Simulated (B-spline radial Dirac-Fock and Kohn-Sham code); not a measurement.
Binding energies of Mt in different valence configurations

Level of theory: Dirac-Fock ΔSCF + Breit + QED; a radial B-spline solver. The model has no electron correlation.

Reference: the tabulated ground configuration [Rn] 5f14 6d7 7s2, with 2p1/2 34716.7 eV, 3d3/2 6122.3 eV, 3d5/2 5733.4 eV, 5p1/2 594.6 eV, 6p1/2 85.76 eV, 6p3/2 51.50 eV, Kα1 151771.6 eV, Kβ1 170433.2 eV, Lα1 19807.6 eV, Lβ2 24146.0 eV.

Problem. One of these configurations gives the following shifts from the reference, in eV: average energy +5.43, 2p1/2 -5.15, 3d3/2 -3.93, 3d5/2 -3.94, 5p1/2 -3.84, 6p1/2 -3.23, 6p3/2 -2.85, Kα1 +0.31, Kβ1 +0.25, Lα1 -0.06, Lβ2 -0.14. Which?
A. [Rn] 5f14 6d7 7s1 7p1
B. [Rn] 5f14 6d9
C. [Rn] 5f14 6d8 7s1
D. [Rn] 5f14 6d6 7s2 7p1

Solution. B. The others give [Rn] 5f14 6d8 7s1: 2p1/2 -2.79; [Rn] 5f14 6d7 7s1 7p1: 2p1/2 +1.61; [Rn] 5f14 6d6 7s2 7p1: 2p1/2 +4.71.

Values without a named source are computed, but for edge energies of neutral atoms, which are taken from tables.
